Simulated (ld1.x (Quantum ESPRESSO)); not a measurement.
# V (Z = 23) ultrasoft: all-electron and pseudo phase curves

```
Element                 : V
Generator               : ld1.x (Quantum ESPRESSO) 7.5
Type                    : ultrasoft
Functional              : BLYP
Relativity              : scalar-relativistic
Frozen core             : [Ar]
Valence charge          : 5
Reference configuration : 3d3 4s1 4p0 (charge +1)
Partial waves           : 4s (bound): rcut 2.00, rcutus 2.45 bohr; 4s channel at 3.7 Ry: rcut 2.00, rcutus 2.45 bohr; 4p (bound, empty): rcut 2.85, rcutus 3.35 bohr; 4p channel at 0.65 Ry: rcut 2.85, rcutus 3.35 bohr; 3d (bound): rcut 1.00, rcutus 1.15 bohr; 3d channel at -0.4 Ry: rcut 1.00, rcutus 1.15 bohr
Local potential         : all-electron potential smoothed inside 2.00 bohr (lloc = -1)
Core correction         : Bessel-smoothed model core inside 0.90 bohr
Augmentation charge     : PSQ, inside the norm-conserving radii
```

The phase is arctan(r·u′/u) with u = r·R(r), unwrapped; energies in Ry, scanned from -3 to 5 Ry. A pole is an energy at which the radial function vanishes at the test radius. The pseudo phase is shifted by a multiple of π to meet the all-electron one at the reference energy, and phase errors are pseudo minus all-electron; the curves can meet again beyond the range given. Levels narrower than the energy grid can be missing from the lists of poles.

Q: For each channel, where are the poles, and over which energies does the pseudopotential scatter like the atom?

A:

```json
{"channel": "s", "radius (bohr)": "3.65", "reference energy (Ry)": "-0.80", "poles, all-electron": "-0.26, 3.63", "poles, pseudo": "-0.26, 3.63", "unbroken range about the reference energy with phases within 0.05 rad": "the whole range", "phase error 1 Ry above the reference energy (rad)": "-0.001"}
{"channel": "p", "radius (bohr)": "3.65", "reference energy (Ry)": "-0.50", "poles, all-electron": "0.34, 4.29", "poles, pseudo": "0.34, 3.16", "unbroken range about the reference energy with phases within 0.05 rad": "below 1.7", "phase error 1 Ry above the reference energy (rad)": "-0.000"}
{"channel": "d", "radius (bohr)": "3.65", "reference energy (Ry)": "-0.92", "poles, all-electron": "-0.88, 1.45", "poles, pseudo": "-0.88, 1.45", "unbroken range about the reference energy with phases within 0.05 rad": "the whole range", "phase error 1 Ry above the reference energy (rad)": "-0.000"}
```

Phases in the d channel:

```tsv
E (Ry)	all-electron	pseudo
-3.00	1.401	1.401
-2.52	1.382	1.382
-2.04	1.355	1.355
-1.56	1.309	1.309
-1.08	1.124	1.124
-0.60	-1.880	-1.880
-0.12	-2.221	-2.221
0.36	-3.802	-3.802
0.84	-4.514	-4.514
1.32	-4.684	-4.684
1.80	-4.780	-4.780
2.28	-4.884	-4.883
2.76	-5.117	-5.113
3.24	-6.641	-6.606
3.72	-7.569	-7.563
4.20	-7.729	-7.726
4.68	-7.798	-7.795
```

The run behind this needed 1.9 s of wall time on one thread (processor not recorded).
